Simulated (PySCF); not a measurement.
# A survey of ³³S NMR shifts

Theory: σ from GIAO-PBE0/pcSseg-1, geometry: GFN2-xTB, in PySCF 2.14 (a single conformation, one averaged value for each set of equivalent atoms, non-relativistic Hamiltonian, gas phase).

Shieldings were converted by a linear fit to measured shifts: ³³S: δ = 158.28 − 0.937σ (rms 33.3 ppm, 20 shifts vs sulfate, solution or neat liquid). A few per cent of atoms miss by over 2 rms, more outside the fitted compound classes.

Question: Give the ³³S shifts of `CO[Si@H]1OCCS1`, `CC[Si@@H](O)SC[SiH2]C`, `SC1CO[SiH2]OC1`, `CCCC[Si@@H](O)[SiH2]S`.

Answer: 
```json
{"compound": "CO[Si@H]1OCCS1", "environment": "sulfur bonded to C, Si, in a 5-membered ring", "δ (ppm)": "-436"}
{"compound": "CC[Si@@H](O)SC[SiH2]C", "environment": "sulfur bonded to C, Si", "δ (ppm)": "-441"}
{"compound": "SC1CO[SiH2]OC1", "environment": "thiol sulfur", "δ (ppm)": "-388"}
{"compound": "CCCC[Si@@H](O)[SiH2]S", "environment": "sulfur bonded to Si, H", "δ (ppm)": "-603"}
```

Question: Order these by ³³S shift, lowest first.
A. CC(C)[C@@H]([SiH3])O[SiH2]S
B. COC(=S)CO[SiH3]
C. C[S@@](=O)[C@H]1OC[SiH2]1
D. CC(C)C[Si@@H](O)[SiH2]S
E. SC[C@@H]1CO[SiH2]O1

Answer: D (-585 ppm, sulfur bonded to Si, H), A (-540 ppm, sulfur bonded to Si, H), E (-426 ppm, thiol sulfur), C (-35 ppm, sulfoxide sulfur), B (24 ppm, thione sulfur).

Timing: 9 timed runs behind this (PBE0/pcSseg-1 NMR shielding; inputs of 15 to 22 atoms) needed 25 to 98 s of wall time each (median 38 s), on one thread of various Arm Neoverse processors. The hosts were shared with other jobs, which can slow a run.
